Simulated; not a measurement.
Species: Cf XV. Configuration: [Hg] 5f3 6p1.

Calculated with a radial shooting solver on a logarithmic mesh with Libxc functionals: scalar-relativistic Kohn-Sham, PBE, spin-polarised, spherical densities, finite nucleus; open shells are filled with parallel spins first (spin-orbit coupling, left out, can overturn this in heavy ions); Fermi nuclear charge, rms radius 5.84 fm (estimated from 0.836 A^(1/3) + 0.57 fm).

Energy parts (eV):
part                       energy
total                  -894105.69
kinetic                1081129.13
electron-nucleus      -2268387.46
Hartree                 307291.09
exchange-correlation    -14138.46

Orbitals (lengths in bohr, moments of r in powers of bohr; r(max) is where P^2 peaks; r(90%) holds 90 % of the orbital's charge):
[
 {"orbital": "1s up", "occ.": "1", "eigenvalue (eV)": "-135750.5", "<r^2>": "0.0002180", "r(90%)": "0.0231", "r(max)": "0.007212", "<1/r>": "138.0"},
 {"orbital": "1s down", "occ.": "1", "eigenvalue (eV)": "-135750.4", "<r^2>": "0.0002180", "r(90%)": "0.0231", "r(max)": "0.007212", "<1/r>": "138.0"},
 {"orbital": "2s up", "occ.": "1", "eigenvalue (eV)": "-26232.38", "<r^2>": "0.003227", "r(90%)": "0.0815", "r(max)": "0.04370", "<1/r>": "32.58"},
 {"orbital": "2s down", "occ.": "1", "eigenvalue (eV)": "-26232.32", "<r^2>": "0.003227", "r(90%)": "0.0815", "r(max)": "0.04370", "<1/r>": "32.58"},
 {"orbital": "2p up", "occ.": "3", "eigenvalue (eV)": "-21332.64", "<r^2>": "0.002992", "r(90%)": "0.0809", "r(max)": "0.03806", "<1/r>": "26.21"},
 {"orbital": "2p down", "occ.": "3", "eigenvalue (eV)": "-21332.56", "<r^2>": "0.002992", "r(90%)": "0.0809", "r(max)": "0.03806", "<1/r>": "26.21"},
 {"orbital": "3s up", "occ.": "1", "eigenvalue (eV)": "-6953.268", "<r^2>": "0.02069", "r(90%)": "0.198", "r(max)": "0.1242", "<1/r>": "11.94"},
 {"orbital": "3s down", "occ.": "1", "eigenvalue (eV)": "-6952.597", "<r^2>": "0.02069", "r(90%)": "0.198", "r(max)": "0.1242", "<1/r>": "11.94"},
 {"orbital": "3p up", "occ.": "3", "eigenvalue (eV)": "-5612.574", "<r^2>": "0.02278", "r(90%)": "0.210", "r(max)": "0.1286", "<1/r>": "10.17"},
 {"orbital": "3p down", "occ.": "3", "eigenvalue (eV)": "-5611.862", "<r^2>": "0.02278", "r(90%)": "0.210", "r(max)": "0.1286", "<1/r>": "10.17"},
 {"orbital": "3d up", "occ.": "5", "eigenvalue (eV)": "-4558.564", "<r^2>": "0.01908", "r(90%)": "0.198", "r(max)": "0.1055", "<1/r>": "9.355"},
 {"orbital": "3d down", "occ.": "5", "eigenvalue (eV)": "-4557.993", "<r^2>": "0.01908", "r(90%)": "0.198", "r(max)": "0.1055", "<1/r>": "9.356"},
 {"orbital": "4s up", "occ.": "1", "eigenvalue (eV)": "-2027.712", "<r^2>": "0.09405", "r(90%)": "0.413", "r(max)": "0.2756", "<1/r>": "5.234"},
 {"orbital": "4s down", "occ.": "1", "eigenvalue (eV)": "-2027.252", "<r^2>": "0.09406", "r(90%)": "0.413", "r(max)": "0.2756", "<1/r>": "5.233"},
 {"orbital": "4p up", "occ.": "3", "eigenvalue (eV)": "-1590.280", "<r^2>": "0.1117", "r(90%)": "0.452", "r(max)": "0.2976", "<1/r>": "4.526"},
 {"orbital": "4p down", "occ.": "3", "eigenvalue (eV)": "-1589.878", "<r^2>": "0.1116", "r(90%)": "0.452", "r(max)": "0.2976", "<1/r>": "4.525"},
 {"orbital": "4d up", "occ.": "5", "eigenvalue (eV)": "-1188.796", "<r^2>": "0.1208", "r(90%)": "0.478", "r(max)": "0.3000", "<1/r>": "4.086"},
 {"orbital": "4d down", "occ.": "5", "eigenvalue (eV)": "-1188.343", "<r^2>": "0.1207", "r(90%)": "0.478", "r(max)": "0.3001", "<1/r>": "4.086"},
 {"orbital": "4f up", "occ.": "7", "eigenvalue (eV)": "-778.3123", "<r^2>": "0.1151", "r(90%)": "0.483", "r(max)": "0.2572", "<1/r>": "3.751"},
 {"orbital": "4f down", "occ.": "7", "eigenvalue (eV)": "-777.6337", "<r^2>": "0.1150", "r(90%)": "0.483", "r(max)": "0.2573", "<1/r>": "3.751"},
 {"orbital": "5s up", "occ.": "1", "eigenvalue (eV)": "-659.0661", "<r^2>": "0.3821", "r(90%)": "0.822", "r(max)": "0.5619", "<1/r>": "2.427"},
 {"orbital": "5s down", "occ.": "1", "eigenvalue (eV)": "-656.9403", "<r^2>": "0.3809", "r(90%)": "0.821", "r(max)": "0.5614", "<1/r>": "2.432"},
 {"orbital": "5p up", "occ.": "3", "eigenvalue (eV)": "-517.5504", "<r^2>": "0.4827", "r(90%)": "0.928", "r(max)": "0.6258", "<1/r>": "2.088"},
 {"orbital": "5p down", "occ.": "3", "eigenvalue (eV)": "-514.9135", "<r^2>": "0.4807", "r(90%)": "0.926", "r(max)": "0.6251", "<1/r>": "2.094"},
 {"orbital": "5d up", "occ.": "5", "eigenvalue (eV)": "-377.6235", "<r^2>": "0.6210", "r(90%)": "1.06", "r(max)": "0.6932", "<1/r>": "1.791"},
 {"orbital": "5d down", "occ.": "5", "eigenvalue (eV)": "-374.5176", "<r^2>": "0.6178", "r(90%)": "1.06", "r(max)": "0.6918", "<1/r>": "1.797"},
 {"orbital": "6s up", "occ.": "1", "eigenvalue (eV)": "-279.8269", "<r^2>": "1.413", "r(90%)": "1.57", "r(max)": "1.101", "<1/r>": "1.201"},
 {"orbital": "6s down", "occ.": "1", "eigenvalue (eV)": "-275.9720", "<r^2>": "1.419", "r(90%)": "1.57", "r(max)": "1.100", "<1/r>": "1.198"},
 {"orbital": "5f up", "occ.": "3", "eigenvalue (eV)": "-242.3116", "<r^2>": "0.9094", "r(90%)": "1.32", "r(max)": "0.7983", "<1/r>": "1.435"},
 {"orbital": "5f down", "occ.": "0", "eigenvalue (eV)": "-238.7393", "<r^2>": "0.9062", "r(90%)": "1.32", "r(max)": "0.7951", "<1/r>": "1.440"},
 {"orbital": "6p up", "occ.": "1", "eigenvalue (eV)": "-232.6850", "<r^2>": "1.812", "r(90%)": "1.77", "r(max)": "1.249", "<1/r>": "1.043"},
 {"orbital": "6p down", "occ.": "0", "eigenvalue (eV)": "-229.1822", "<r^2>": "1.829", "r(90%)": "1.78", "r(max)": "1.251", "<1/r>": "1.036"}
]

The highest occupied level is 6p up at -232.68 eV. The configuration is held as typed, so some empty levels lie below it. For comparison, the ionisation energy in NIST's Atomic Spectra Database is 265 eV (theoretical). In exact Kohn-Sham theory the highest level is minus the ionisation energy, but local and semilocal functionals leave it too shallow, through self-interaction and a potential that decays too fast; potentials with the right tail come closer. The spin density at the nucleus is -53.01 e/bohr^3 (1s -4.48, 2s -1.18, 3s -18.39, 4s 19.27, 5s -66.02, 6s 17.80).

The run behind this took 0.34 s of wall time on one thread (processor not recorded).
